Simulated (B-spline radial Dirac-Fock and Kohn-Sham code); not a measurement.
7s photoionisation of Am near threshold

System: neutral americium, 1s2 2s2 2p6 3s2 3p6 3d10 4s2 4p6 4d10 4f14 5s2 5p6 5d10 5f7 6s2 6p6 7s2. The computed 7s threshold is 5.00 eV; without correlation, outer thresholds are uncertain by 1 to 2 eV. With an open shell the threshold is an average over the terms of the final ion.

The computed values come from a B-spline atomic structure program: the independent-particle Dirac-Slater model, thresholds from Dirac-Fock. Interchannel coupling and autoionising resonances are not included, so magnitudes near threshold are approximate.

Problem. How do σ and β run from threshold to 400 eV kinetic energy?

Solution. The cross section shows no minimum in this range. It is largest at the lowest energy, 10.6 Mb. β ranges from -0.84 (at 34.2 eV) to 1.71.

```tsv
kinetic energy (eV)	σ (Mb)	β
1.5	10.6	1.71
1.9	9.30	1.69
2.3	7.96	1.67
2.9	6.59	1.64
3.7	5.25	1.60
4.6	3.99	1.54
5.7	2.88	1.46
7.2	1.95	1.35
9.0	1.24	1.18
11.2	0.738	0.94
14.0	0.412	0.58
17.5	0.223	0.11
21.9	0.123	-0.42
27.4	0.0721	-0.80
34.2	0.0470	-0.84
42.8	0.0321	-0.70
53.5	0.0217	-0.58
66.9	0.0146	-0.51
83.7	0.0101	-0.44
104.7	0.00753	-0.27
130.9	0.00612	0.08
163.6	0.00510	0.48
204.6	0.00384	0.72
255.8	0.00263	0.80
319.9	0.00199	0.93
400.0	0.00164	1.14
```
